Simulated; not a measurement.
Ce2+, 56 electrons, occupied as [Xe] 4f2 (the NIST ground configuration).

All-electron calculation, Dirac Kohn-Sham, Wu-Cohen GGA, spin-unpolarised, spherical densities, finite nucleus; open shells fill j = l - 1/2 first; Fermi nuclear charge, rms radius 4.8771 fm. Program: a radial shooting solver on a logarithmic mesh with Libxc functionals.

Energy parts (hartree):
| part | energy |
|---|---|
| total | -8863.3318 |
| kinetic | 9507.9029 |
| electron-nucleus | -21576.0636 |
| Hartree | 3414.0616 |
| exchange-correlation | -209.2328 |

Orbitals (lengths in bohr, moments of r in powers of bohr; <r^-3> diverges for s and p1/2; r(90%) holds 90 % of the orbital's charge):
orbital  occ.  eigenvalue (hartree)   <1/r>  <r^-3>  r(90%)
1s1/2       2             -1478.544   63.33       -  0.0443
2s1/2       2             -236.8177   14.93       -   0.163
2p1/2       2             -223.6562   14.92       -   0.145
2p3/2       4             -207.2405   13.51    7089   0.153
3s1/2       2             -51.11946   5.388       -   0.409
3p1/2       2             -45.53699   5.302       -   0.403
3p3/2       4             -42.31106   4.951    1430   0.420
3d3/2       4             -32.53231   4.817   234.6   0.394
3d5/2       6             -31.83921   4.728   213.3   0.399
4s1/2       2             -10.50076   2.229       -   0.918
4p1/2       2              -8.43018   2.124       -   0.958
4p3/2       4              -7.74086   2.008   306.4   0.998
4d3/2       4              -4.34310   1.785   41.41    1.12
4d5/2       6              -4.22329   1.757   37.28    1.14
4f5/2       2              -0.48034   1.136   3.795    2.16
4f7/2       0              -0.46971   1.123   3.674    2.20
5s1/2       2              -1.83672  0.8597       -    2.22
5p1/2       2              -1.28682  0.7559       -    2.53
5p3/2       4              -1.19133  0.7163   42.11    2.65

The highest occupied level is 4f5/2 at -13.071 eV. For comparison, the ionisation energy in NIST's Atomic Spectra Database is 20.197 eV (semi-empirical). In exact Kohn-Sham theory the highest level is minus the ionisation energy, but local and semilocal functionals leave it too shallow, through self-interaction and a potential that decays too fast; potentials with the right tail come closer. The electron density at the nucleus is 3.826e+05 e/bohr^3. The density falls to 0.001 e/bohr^3 at r = 3.67 bohr. Summed over all electrons, <r^2> = 43.26 bohr^2, which gives a Langevin (diamagnetic) susceptibility term of -34.3 x 10^-6 cm^3/mol.

Run on one thread of a shared host, so times are rough (Arm Neoverse V2): 0.13 s of CPU time, 0.13 s wall, 14 iterations on 2254 mesh points.

Beside tabulated values, note that spin-unpolarised runs miss the spin-polarisation part of the exchange energy of open shells.
